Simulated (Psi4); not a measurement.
CH6FInO (SMILES CO.[F][InH2]), singlet, at a GFN2-xTB geometry (such geometries of metal compounds can be far from the true shape) (core potentials on In).

Here is a job for Psi4.
```
memory 2 GB

molecule mol {
0 1
In    0.630619   -0.028845    0.337834
H     0.546668   -1.653148    0.764229
H     1.938120    0.925316   -0.104364
F    -0.884582    1.035183    1.058902
C    -1.849760   -0.904592   -1.485766
O    -0.849043    0.107514   -1.527608
H    -2.218030   -1.059003   -0.466088
H    -1.388988   -1.826098   -1.841788
H    -2.680351   -0.633997   -2.143163
H    -1.245583    0.911130   -1.157326
}

set {
  basis def2-sv(p)
  reference rks
}

energy('cam-b3lyp')
print_variables()
```

Problem. What does this run give for the nuclear repulsion energy, number of basis functions, total energy, dipole moment?

Solution. 
```json
{
  "nuclear_repulsion_energy": "212.8052 Eh",
  "number_of_basis_functions": "80",
  "total_energy": "-406.6370 Eh",
  "dipole_moment": "2.95 D"
}
```

Problem. Roughly what does it cost on one core?

Solution. about 12 core-seconds (a rough figure).
